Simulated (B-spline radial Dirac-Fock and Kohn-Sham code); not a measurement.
# Binding energies of Bk⁺ in different valence configurations

Calculated with a B-spline atomic structure program, using ΔSCF Dirac-Fock with Breit, self-energy and vacuum polarisation, finite nucleus, configuration average. Correlation energy is missing from these numbers.

Reference: the tabulated ground configuration [Rn] 5f9 7s1, with 3s 6564.8 eV, 4s 1765.9 eV, 4p1/2 1579.1 eV, 4p3/2 1265.4 eV, 5s 416.0 eV, 6p3/2 31.71 eV, Kα1 112115.1 eV, Kβ1 126564.6 eV, Lα1 15305.1 eV, Lβ2 18531.6 eV.

Question: One of these configurations gives the following shifts from the reference, in eV: average energy +0.99, 3s +8.16, 4s +8.14, 4p1/2 +8.09, 4p3/2 +8.08, 5s +7.99, 6p3/2 +4.33, Kα1 -0.43, Kβ1 -0.80, Lα1 -0.33, Lβ2 -0.29. Which?
A. [Rn] 5f7 6d2 7s1
B. [Rn] 5f9 7p1
C. [Rn] 5f8 6d1 7s1
D. [Rn] 5f8 7s2

Answer: D. The others give [Rn] 5f8 6d1 7s1: 3s +6.29; [Rn] 5f7 6d2 7s1: 3s +12.87; [Rn] 5f9 7p1: 3s +1.55.
